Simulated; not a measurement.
Consider the redistribution: `[CH3][Ta]([CH3])(=[O])[F]` + `B[Se][SiH2]F` → `[CH3][Ta](=[O])([F])[F]` + `B[Se][SiH2]C`.

Calculated with an electronic-structure code (gas phase, PBE0-D4/def2-TZVP geometries, no zero-point term in ΔE). CBS: MP2 limit from def2 TZ/QZ plus the TZ coupled-cluster correction, frozen cores. DFT in def2-TZVPP. Elements past krypton have def2 core potentials. For Se, Ta outer-core shells are correlated without core-valence functions, which leaves a few kJ/mol of doubt a bond. Scalar relativity is left out up to krypton. One conformer a species, not always the lowest.

CCSD(T)/CBS gives -0.59 eV.

Problem. Another level gave -0.74 eV. Which?
A. HF/def2-TZVPP
B. B2PLYP/def2-TZVPP
C. r2SCAN/def2-TZVPP
D. PBE-D4/def2-TZVPP

Solution. D. PBE-D4 -0.74, B2PLYP -0.64, r2SCAN -0.70, HF/def2-TZVPP -0.58 eV.

Largest T1 diagnostic among the species: 0.020.

In def2-TZVPP, CCSD(T) changes the Hartree–Fock value by −0.04 eV (the triples alone add −0.02 eV) and MP2 changes it by −0.03 eV. From PBE to PBE0 (25 % exact exchange), in def2-TZVPP and without D4, ΔE moves by +0.04 eV.

CCSD(T)/CBS has its own doubt, a few kJ/mol and more with outer-core shells, so smaller differences from it don't rank the levels.

Wall-clock times of runs on species here: CCSD(T)/def2-TZVPP single point (4 runs), 2.8 s to 5.1 min each. They ran on 2 to 4 threads of various AMD EPYC, Arm Neoverse and Intel Xeon processors, plus one NVIDIA H100 GPU for one of the runs. Shared hosts and GPUs; development build.
